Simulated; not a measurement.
`CC(C)C=O` and `CC(C)Br` differ in one atom or group.

PBE0-D4/def2-TZVP geometries, multiplicity 1. Each molecule was computed in one conformer, which needn't be the lowest.

Scalar relativity is left out up to krypton. Spin–orbit coupling is left out; it splits and shifts lone-pair levels of the heavy atoms by tenths of an eV.

| property | `CC(C)C=O` |
| --- | --- |
| HOMO energy (PBE0/def2-TZVPP) / eV | -7.34 |
| HOMO energy (PBE/def2-TZVPP) / eV | -5.77 |
| HOMO energy (B3LYP/def2-TZVPP) / eV | -7.13 |
| LUMO energy (ωB97M-V/def2-TZVPP) / eV | 1.61 |
| size of the dipole moment (PBE/def2-TZVPP) / D | 2.64 |
| size of the dipole moment (B3LYP/def2-TZVPP) / D | 2.78 |

(1) What does the change do to each property? (Estimate.)

Answers

(1) The program gave:
```tsv
property	`CC(C)Br`	shift
HOMO energy (PBE0/def2-TZVPP) / eV	-7.78	-0.44
HOMO energy (PBE/def2-TZVPP) / eV	-6.49	-0.72
HOMO energy (B3LYP/def2-TZVPP) / eV	-7.52	-0.39
LUMO energy (ωB97M-V/def2-TZVPP) / eV	2.15	0.54
size of the dipole moment (PBE/def2-TZVPP) / D	2.21	-0.43
size of the dipole moment (B3LYP/def2-TZVPP) / D	2.27	-0.51
```

With PBE0 the HOMO falls by 0.44 eV and the LUMO rises by 0.77 eV, so the gap widens by about 1.21 eV. PBE moves the HOMO by -0.72 eV and ωB97M-V by -0.30 eV. The zero-point energy changes by -48.5 kJ/mol with -6 modes. Dipoles are sizes alone; their direction can turn.

B3LYP here is the variant with VWN-RPA as its local correlation; programs differ in this.

Positive LUMOs are unbound, so they and the gaps depend on the basis.

Wall times of runs on species here (11 to 13 atoms): PBE0-D4/def2-TZVPP single point (2 runs), 2.1 to 3 s each; B97M-V/def2-TZVPP single point (2 runs), 5.5 to 10 s each; wB97M-V/def2-TZVPP single point (2 runs), 7.5 to 12 s each; PBE0-D4/def2-TZVP relaxation (2 runs), 19 to 29 s each; PBE0-D4/def2-TZVP vibrational analysis (2 runs), 2.2 to 2.5 min each. They ran on 4 threads of Arm Neoverse V1 or Intel Xeon Platinum 8375C. The hosts were shared with other jobs. The program was a development build.
